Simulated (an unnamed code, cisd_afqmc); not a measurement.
Species: C₄H₂, charge 0, singlet. C4H2 (SMILES C#CC#C).
B3LYP-D3(BJ)/def2-TZVP minimum from the unnamed code:
```xyz
6

C      0.0000     0.0000    -1.8866
C      0.0000     0.0000    -0.6818
C      0.0000     0.0000     0.6818
C      0.0000     0.0000     1.8866
H      0.0000     0.0000    -2.9488
H      0.0000     0.0000     2.9488
```

Atomisation energy term by term, kcal/mol (programs: unnamed code, cisd_afqmc). Open shells are spin-unrestricted; no spin-orbit coupling. Correlated methods leave the cores frozen. Rows without X2C or -DK are non-relativistic. The Monte Carlo rows (phaseless AFQMC, CISD trial, step 0.005/hartree) carry one-sigma bars that omit the constraint's bias. Outlying blocks are dropped, and bars are widened where a walk drifts. Over all cases where full CI ran beside it in this data, AFQMC minus full CI had a median of +0.1 mEh and passed +0.4 mEh in a tenth of the cases. CBS(X,Y): correlation extrapolated as X^-3, Hartree-Fock from the larger set (Q,5: extrapolated as (X+1)exp(-9√X)). A bracket is a step between two methods taken in the basis named. '+ core + X2C': CCSD(T) terms for core correlation (cc-pwCVTZ) and scalar relativity (cc-pVTZ-DK). Where a partner has so few electrons that a lower coupled-cluster level is exact, that level stands in. The restricted determinant of C4H2 (C#CC#C, singlet) is unstable towards broken spin symmetry in at least one set run.

| term | basis | kcal/mol |
|---|---|---|
| Hartree-Fock | CBS(cc-pVQZ,cc-pV5Z) | 494.58 |
| CCSD correlation | CBS(cc-pVQZ,cc-pV5Z) | 178.82 |
| (T) | CBS(cc-pVQZ,cc-pV5Z) | 18.60 |
| CCSDT(Q) - CCSD(T) | cc-pVDZ | 0.98 |
| core correlation | cc-pwCVTZ | 4.78 |
| scalar relativity | X2C, cc-pVTZ-DK | -0.57 |
| minus zero-point energy | B3LYP-D3(BJ)/def2-TZVP, harmonic | -23.52 |
| sum: D0 |  | 673.7 |

The step beyond CCSD(T) by other levels: AFQMC/CISD in cc-pVTZ 0.50 ± 0.28; AFQMC/CISD in cc-pVQZ 0.44 ± 0.26 kcal/mol.
